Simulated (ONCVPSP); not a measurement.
**astatine, ONCV: configuration errors across variants**

- Element: astatine
- Generator: ONCVPSP 4.0.1
- Type: optimised norm-conserving Vanderbilt (ONCV)
- Functional: PBEsol
- Relativity: scalar-relativistic
- Frozen core: [Xe] 4f14 5d10
- Valence charge: 7
- Reference configuration: 6s2 6p5
- Partial waves: 6s: rc 1.85 bohr, ncon 3, nbas 8, qcut 3.5 1/bohr, local; 6p: rc 2.25 bohr, ncon 4, nbas 8, qcut 3.9 1/bohr, 1 projector
- Local potential: the s channel
- Core correction: Teter function, fcfact 4, rcfact 1.25

All-electron excitation energies from the reference (eV): (1) 6s2 6p4 10.520; (2) 6s2 6p3 29.276; (3) 6s2 6p2 56.973; (4) 6s1 6p6 12.905.

Errors AE − PS in meV (a dash: test not solved or not reliable):

| change | (1) | (2) | (3) | (4) | bound ghosts | GHOST(+) flags above zero |
| --- | --- | --- | --- | --- | --- | --- |
| base | -6.1 | -27 | -88 | -21 | none | none |
| p: qcut 3.2 | -6.0 | -28 | -93 | -15 | none | none |
| p: qcut 4 | -6.2 | -27 | -88 | -22 | none | none |
| p: qcut 4.3 | -6.1 | -27 | -84 | -24 | none | none |
| p: qcut 5.1 | -6.3 | -27 | -82 | -28 | none | none |
| p: qcut 5.6 | -6.3 | -27 | -82 | -29 | none | none |

Problem. Give the same row for: p: qcut 2.3.

Solution. -5.9, -28, -97, -10; bound ghosts: none; GHOST(+) flags above zero: none.

Timing: 7 timed runs behind this took 2.6 to 2.7 s of wall time each (median 2.7 s), on one thread (processor not recorded).
